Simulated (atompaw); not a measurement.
## Scattering properties, PAW (atompaw) potential for Ti

Ti, PAW, made with atompaw 4.2.0.5 (PBE, scalar-relativistic). Core [Ne], reference 3s2 3p6 3d2 4s1.75 4p0.25. Waves: 3s (bound): rc 1.45 bohr; 4s (bound): rc 2.80 bohr; 3p (bound): rc 1.20 bohr; 4p (bound): rc 2.80 bohr; 3d (bound): rc 2.80 bohr; 3d channel at 1.2 Ry: rc 2.80 bohr. Local part: ultrasoft scheme with l = 3 at 0.5 Ry, radius 2.40 bohr. Core correction: smooth core density matched at 2.50 bohr. Augmentation charge: sinc compensation charge, radius 2.40 bohr; PAW radius 2.80 bohr; waves and projectors: custom polynom2 7 10 vanderbiltortho.

The phase is arctan(r·u′/u) with u = r·R(r), unwrapped; energies in Ry, scanned from -7 to 5 Ry. A pole is an energy at which the radial function vanishes at the test radius. The pseudo phase is shifted by a multiple of π to meet the all-electron one at the reference energy, and phase errors are pseudo minus all-electron; the curves can meet again beyond the range given. Levels narrower than the energy grid can be missing from the lists of poles.

Question: For each channel, where are the poles, and over which energies does the pseudopotential scatter like the atom?

Answer:

```tsv
channel	radius (bohr)	reference energy (Ry)	poles, all-electron	poles, pseudo	unbroken range about the reference energy with phases within 0.05 rad	phase error 1 Ry above the reference energy (rad)
s	2.81	-0.34	-4.60, 1.68	-4.60, 1.55	below 2.6	-0.009
p	2.81	-0.12	-2.85, 2.52	-2.85, 2.35	below 3.5	-0.013
d	2.81	-0.34	-0.13, 3.86	-0.12	below 1.7	+0.006
```

Phases in the d channel:

| E (Ry) | all-electron | pseudo |
| --- | --- | --- |
| -7.00 | 1.436 | 1.443 |
| -6.52 | 1.431 | 1.439 |
| -6.04 | 1.426 | 1.434 |
| -5.56 | 1.420 | 1.428 |
| -5.08 | 1.413 | 1.421 |
| -4.60 | 1.405 | 1.414 |
| -4.12 | 1.395 | 1.405 |
| -3.64 | 1.384 | 1.394 |
| -3.16 | 1.370 | 1.381 |
| -2.68 | 1.353 | 1.364 |
| -2.20 | 1.329 | 1.341 |
| -1.72 | 1.294 | 1.307 |
| -1.24 | 1.232 | 1.247 |
| -0.76 | 1.055 | 1.072 |
| -0.28 | -1.261 | -1.260 |
| 0.20 | -1.786 | -1.778 |
| 0.68 | -1.981 | -1.975 |
| 1.16 | -2.343 | -2.343 |
| 1.64 | -3.413 | -3.373 |
| 2.12 | -4.237 | -4.174 |
| 2.60 | -4.493 | -4.431 |
| 3.08 | -4.609 | -4.544 |
| 3.56 | -4.679 | -4.607 |
| 4.04 | -4.731 | -4.647 |
| 4.52 | -4.778 | -4.677 |
| 5.00 | -4.829 | -4.700 |

Cost: the atompaw run behind this took 8.2 s (wall time) on one thread (processor not recorded).
